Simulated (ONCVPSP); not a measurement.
## PBEsol ONCV dataset for Ac, scalar-relativistic all-electron reference.

ONCVPSP 4.0.1 input, shortened (lines: element, Z, core and valence counts, functional; n l f; lmax; l rc ep ncon nbas qcut; lloc lpopt rc5 dvloc0; l nproj debl; icmod fcfact rcfact), PBEsol, scalar-relativistic:

```
  Ac 89.00   13    5  -116133      upf
    1    0    2.00
    2    0    2.00
    2    1    6.00
    3    0    2.00
    3    1    6.00
    3    2   10.00
    4    0    2.00
    4    1    6.00
    4    2   10.00
    4    3   14.00
    5    0    2.00
    5    1    6.00
    5    2   10.00
    6    0    2.00
    6    1    6.00
    6    2    1.00
    7    0    1.50
    7    1    0.50
    3
    0    2.35    0.00    4    8    6.00
    1    2.80    0.00    4    7    5.90
    2    2.95    0.00    4    8    2.90
    3    3.00    0.04    3    7    3.30
    4    5    2.00    4.00
    0    2    3.10
    1    2    2.30
    2    3    0.50
    3    3    0.60
    3    4.75    1.10
```

All-electron outer shells of the reference configuration (PBEsol, scalar-relativistic, ld1.x):

```tsv
shell	level (eV)	outermost node (bohr)	outermost maximum (bohr)
5d	-80.78	0.45	0.86
6s	-41.32	0.83	1.45
6p	-20.80	0.95	1.75
7s	-4.37	1.90	3.71
6d	-2.76	1.17	2.62
7p	-1.49	2.39	5.14
```

Problem. Is a potential produced?

Solution. No. ONCVPSP 4.0.1 stopped with "ERROR pspot: first pseudo wave function has node, program will stop": the optimised pseudo-wave of the first projector has a node, so the radial equation cannot be inverted for a potential. It happened in the s channel.

Time and hardware: the ONCVPSP run behind this lasted 0.2 s of wall time on one thread (processor not recorded).
